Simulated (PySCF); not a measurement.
Ga(H)2(Cl)(MeCN) (C₂H₅ClGaN), SMILES CC#N.[Cl][GaH2] (of its parts, which are bonded in the computed structure), neutral, multiplicity 1.

Geometry: PBE-D3(BJ)/def2-SVP. The structure was generated by enumeration; whether it is a known compound was not checked.

Two levels are set side by side: PBE/def2-TZVP (PySCF) and r2SCAN/def2-TZVP (PySCF). Same geometry, gas phase. Differences are taken from unrounded values.

```csv
quantity,r2SCAN
orbital gap (eV),4.55
highest occupied level (eV),-6.32
lowest empty level (eV),-1.77
dipole moment (D),8.28
mean polarisability (bohr³),73.1
```

Problem. What does PBE give, and how far is it from r2SCAN? (Estimate from the structure and the level; the computed values follow.)

Solution. 
```
quantity                       PBE  PBE minus r2SCAN
---------------------------  -----  ----------------
orbital gap (eV)              4.00             -0.55
highest occupied level (eV)  -6.00              0.32
lowest empty level (eV)      -2.00             -0.22
dipole moment (D)             8.05             -0.23
mean polarisability (bohr³)   75.6               2.5
```

Rough cost on one machine, each run with all the roots and properties that it gave: r2SCAN against PBE about 3 times.
